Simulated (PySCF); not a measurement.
## Electronic absorption of C5H9NSi

Species: C₅H₉NSi.
SMILES: `C#C[C@H]1CN[SiH2]C1`

Computed, not measured: TDDFT wB97X-D/def2-SVPD, vertical, gas phase, core orbitals frozen in the response in PySCF 2.14.0, density-fitted response routines. One conformer (not necessarily the lowest) at the PBE0-D3(BJ)/def2-SVP geometry, without solvent, vibrations or thermal averaging.

```
state  E (eV)  λ (nm)  ν̃ (cm⁻¹)       f     main configurations (H = HOMO, L = LUMO)
   S1    6.13   202.3      49430  0.0058                       H→L (69%), H→L+1 (23%)
   S2    6.54   189.5      52770  0.0044                       H→L+1 (51%), H→L (18%)
   S3    6.56   188.9      52950  0.0009     H-1→L+3 (22%), H-2→L+4 (20%), H→L+1 (9%)
   S4    6.80   182.4      54840  0.0042  H-1→L+4 (18%), H-2→L+3 (16%), H-2→L+2 (13%)
   S5    6.81   182.1      54930  0.0026  H-2→L+4 (25%), H-1→L+3 (11%), H-1→L+2 (10%)
   S6    7.36   168.5      59360  0.0004        H→L+2 (36%), H→L+3 (21%), H→L+6 (18%)
   S7    7.65   162.1      61690   0.052   H-1→L+1 (46%), H-1→L+3 (23%), H-1→L+2 (9%)
   S8    7.68   161.5      61930  0.0094        H→L+5 (31%), H→L+2 (28%), H→L+4 (19%)
   S9    7.73   160.4      62340   0.060  H-2→L+1 (49%), H-2→L+3 (20%), H-2→L+2 (15%)
  S10    7.80   159.0      62900   0.021         H→L+4 (56%), H→L+6 (11%), H→L+2 (9%)
```

Triplets, Tamm–Dancoff:

| state | E (eV) | λ (nm) | main configurations (H = HOMO, L = LUMO) |
| --- | --- | --- | --- |
| T1 | 5.44 | 227.8 | H-1→L+4 (27%), H-2→L+3 (22%), H-2→L+6 (9%) |
| T2 | 5.88 | 210.7 | H→L (74%), H→L+1 (14%) |
| T3 | 6.01 | 206.3 | H-1→L+4 (24%), H-2→L+3 (24%), H-2→L+6 (11%) |
| T4 | 6.02 | 206.1 | H-2→L+4 (26%), H-1→L+3 (22%), H-1→L+6 (11%) |

The lowest singlet lies at 6.13 eV (202 nm, ultraviolet) and is weak; its leading configuration is HOMO→LUMO (69%). The strongest level in the table is S9 at 7.73 eV (160 nm, f = 0.060). Löwdin shares by element: HOMO nitrogen 55%, carbon 12% or more, silicon 10%, hydrogen 6% or more (atoms not listed hold the other 17%); LUMO (one of a set within 0.03 eV) silicon 32%, hydrogen 23% or more, carbon 9% or more (atoms not listed hold the other 36%). Of the 10 states listed, 3 reach f = 0.01 and 1 stays under 0.0005. Weighted by f, the mean energy of these states is 7.57 eV. Orbital energies (eV): HOMO-3 -10.96, HOMO-2 -9.65, HOMO-1 -9.52, HOMO -8.66, LUMO 2.10, LUMO+1 2.11, LUMO+2 2.74. No computed singlet lies in the visible range (380 to 750 nm); the lowest, at 202 nm, stands 2.87 eV above its violet end (3.26 eV). The vertical ionisation energy (ΔSCF) is 8.84 eV, 1.04 eV above S10. Singlets were solved by full linear response, triplets in the Tamm–Dancoff approximation.

Time: 7.8 min of wall time; peak memory 1.1 GiB. Hardware: one thread of an Arm Neoverse N1, shared host with 64 logical CPUs at a one-minute load of 59.
